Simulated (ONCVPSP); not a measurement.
## Before and after: ONCV potential for Ra (Z = 88)

ONCVPSP 4.0.1 input, shortened (lines: element, Z, core and valence counts, functional; n l f; lmax; l rc ep ncon nbas qcut; lloc lpopt rc5 dvloc0; l nproj debl; icmod fcfact rcfact), PBE, scalar-relativistic:

```
  Ra 88.00   14    3        4      upf
    1    0    2.00
    2    0    2.00
    2    1    6.00
    3    0    2.00
    3    1    6.00
    3    2   10.00
    4    0    2.00
    4    1    6.00
    4    2   10.00
    4    3   14.00
    5    0    2.00
    5    1    6.00
    5    2   10.00
    6    0    2.00
    6    1    6.00
    7    0    1.00
    7    1    1.00
    2
    0    4.00    0.00    4    7    1.40
    1    3.10    0.00    5   10    5.40
    2    3.30    0.05    4    7    2.70
    4    4    1.95    6.00
    0    2    3.40
    1    2    0.50
    2    1    1.90
    0    0.00    0.00
```

Change: core correction Teter function, fcfact 4.25, rcfact 1.4.

Cutoffs: the cutoffs (Ha) at which the residual kinetic energy of the hardest occupied pseudo-wave falls to 1 and 0.1 mHa per electron; they do not see the model core or the augmentation charge, which bear on the density cutoff. Errors are all-electron minus pseudo energies relative to the spin-unpolarised reference configuration.

Problem. Predict the effect on cutoff, ghosts and configuration errors.

Solution. The potential gets neither clearly harder nor softer (8.3 Ha and 10 Ha → 8.3 Ha and 10 Ha); of the 4 tests that both files solve, the error grows in 0 and shrinks in 3 by more than 15 % and 0.3 meV (median size 3.2 → 0.8 meV); neither file shows a bound ghost. Exchange and correlation are not linear in the density, so unscreening with the valence charge alone errs where core and valence overlap; a model core restores that term. A model core, the more so a compact one, raises the density cutoff, which this test does not measure.

```tsv
quantity	base	changed
cutoff, loose	8.3 Ha	8.3 Ha
cutoff, tight	10 Ha	10 Ha
bound ghosts	none	none
GHOST(+) flags under 300 eV	s at 88.9 eV	s at 88.9 eV
error for 6p6 7s2 7p0, meV [ΔE -2.34 eV]	+2.1	-1.4
error for 6p6 7s1 7p0, meV [ΔE 3.10 eV]	+0.1	-0.1
error for 6p6 7s0 7p0, meV [ΔE 13.25 eV]	+18	+6.5
error for 6p6 6d0.5 7s1.5 7p0, meV [ΔE -1.35 eV]	+4.4	0.0
s: phases at 4.05 bohr within 0.05 rad from the reference energy up to (Ha; the scan ends near 5)	0.4	0.4
p: phases at 3.15 bohr within 0.05 rad from the reference energy up to (Ha; the scan ends near 5)	3.3	3.3
d: phases at 3.35 bohr within 0.05 rad from the reference energy up to (Ha; the scan ends near 5)	1.1	1.1
```

Time and hardware: of two timed runs behind this, the shorter took 4.1 s of wall time and the longer 4.3 s, on one thread (processor not recorded).
